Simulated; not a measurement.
`C[N](C)[Y]([F])[N](C)C` + NH₃ → `C[N](C)[Y]([NH2])[F]` + `CNC`  (ligand exchange at a Y–N bond)

Computed with an electronic-structure code on PBE0-D4/def2-TZVP structures; ΔE is electronic, products minus reactants. CCSD(T)/CBS is the MP2 limit (def2-TZVPP, def2-QZVPP) plus CCSD(T) − MP2 in def2-TZVPP, frozen cores. This one scheme is used for every species. Functionals use def2-TZVPP. B3LYP here is the variant with VWN-RPA as its local correlation; programs differ in this. Elements past krypton have def2 core potentials. For Y outer-core shells are correlated without core-valence functions, which leaves a few kJ/mol of doubt a bond. Each species was taken in one conformer, which may not be the lowest.

```json
{"level": "r2SCAN-D4", "ΔE (kcal/mol)": "-0.5", "difference from CCSD(T)/CBS": "-0.2"}
{"level": "PBE0-D4", "ΔE (kcal/mol)": "-0.5", "difference from CCSD(T)/CBS": "-0.2"}
{"level": "ωB97M-V", "ΔE (kcal/mol)": "-1.5", "difference from CCSD(T)/CBS": "-1.2"}
{"level": "r2SCAN", "ΔE (kcal/mol)": "-0.9", "difference from CCSD(T)/CBS": "-0.6"}
{"level": "B3LYP", "ΔE (kcal/mol)": "-2.4", "difference from CCSD(T)/CBS": "-2.1"}
{"level": "HF/def2-TZVPP", "ΔE (kcal/mol)": "-4.7", "difference from CCSD(T)/CBS": "-4.4"}
{"level": "SCS-MP2/def2-TZVPP", "ΔE (kcal/mol)": "-0.2", "difference from CCSD(T)/CBS": "0.1"}
{"level": "CCSD/def2-TZVPP", "ΔE (kcal/mol)": "-0.6", "difference from CCSD(T)/CBS": "-0.3"}
{"level": "MP2/def2-QZVPP", "ΔE (kcal/mol)": "0.5", "difference from CCSD(T)/CBS": "0.8"}
{"level": "MP2/CBS(def2)", "ΔE (kcal/mol)": "0.3", "difference from CCSD(T)/CBS": "0.6"}
{"level": "CCSD(T)/CBS", "ΔE (kcal/mol)": "-0.3", "difference from CCSD(T)/CBS": "0"}
```

Largest T1 diagnostic among the species: 0.013.

The D4 term adds +1.8 kcal/mol with B3LYP and +1.1 kcal/mol with PBE0; it sums over pairs of atoms, weighted by their polarisabilities, and B3LYP, whose exchange is more repulsive, gets the larger term. In def2-TZVPP, CCSD(T) changes the Hartree–Fock value by +5.0 kcal/mol (the triples alone add +0.9 kcal/mol) and MP2 changes it by +5.6 kcal/mol.

CCSD(T)/CBS has its own doubt, a few kJ/mol and more with outer-core shells, so smaller differences from it don't rank the levels.

Wall-clock times of runs on species here (4 to 20 atoms): PBE0-D4/def2-TZVPP single point (4 runs), 0.46 to 3.8 s each on 2 to 4 threads, plus one NVIDIA H100 GPU for 2 of the runs; wB97M-V/def2-TZVPP single point (4 runs), 1.9 to 8.5 s each on 2 to 4 threads, plus one NVIDIA H100 GPU for 2 of the runs; CCSD(T)/def2-QZVPP single point, 10 s on 2 threads; PBE0-D4/def2-TZVP vibrational analysis (2 runs), 7.5 to 67 s each on 2 threads. The processor was AMD EPYC 7R13 (where recorded). Some hosts and some GPUs were shared, so the times are rough. The program was a development build.
